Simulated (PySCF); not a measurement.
PySCF 2.14 output of an unrestricted PBE0 calculation on a single atom or ion in cc-pVDZ-X2C, with the spin-free X2C one-electron Hamiltonian (Gaussian nucleus):

```
SCF conv_tol = 1e-09
number electrons alpha = 51  beta = 47
    C. Adamo and V. Barone.,  J. Chem. Phys. 110, 6158 (1999)
    M. Ernzerhof and G. E. Scuseria.,  J. Chem. Phys. 110, 5029 (1999)
cycle= 1 E= -33827.9666831867  delta_E= -0.0136  |g|= 0.0736  |ddm|= 0.311
cycle= 2 E= -33827.9663225875  delta_E= 0.000361  |g|= 0.0847  |ddm|= 0.118
cycle= 3 E= -33827.9672920678  delta_E= -0.000969  |g|= 0.00731  |ddm|= 0.0532
cycle= 4 E= -33827.9673004966  delta_E= -8.43e-06  |g|= 0.000171  |ddm|= 0.00742
cycle= 5 E= -33827.967300552  delta_E= -5.54e-08  |g|= 4.54e-05  |ddm|= 0.00164
cycle= 6 E= -33827.9673005717  delta_E= -1.98e-08  |g|= 3.05e-05  |ddm|= 0.000781
cycle= 7 E= -33827.9673005877  delta_E= -1.59e-08  |g|= 1.33e-05  |ddm|= 0.00111
cycle= 8 E= -33827.9673005904  delta_E= -2.72e-09  |g|= 1.75e-06  |ddm|= 0.000615
cycle= 9 E= -33827.9673005904  delta_E= -1.46e-11  |g|= 1.22e-07  |ddm|= 6.31e-05
converged SCF energy = -33827.9673005904  <S^2> = 6.0025382  2S+1 = 5.0010152
```

The run itself started from symmetry-adapted Hartree-Fock orbitals and held the occupation by maximum overlap, on a logarithmic radial grid, so the iterations belong to that start.

Question: Which element, charge and spin multiplicity is this?

Answer: Es⁺ (einsteinium, charge +1), multiplicity 5; the state was [Rn] 5f10 7s2, one real determinant (an excited configuration).

⟨L²⟩ = 34.01 against 42 for a pure I term, so this real determinant mixes terms. Spin-orbit coupling, absent here, splits the open shell strongly.
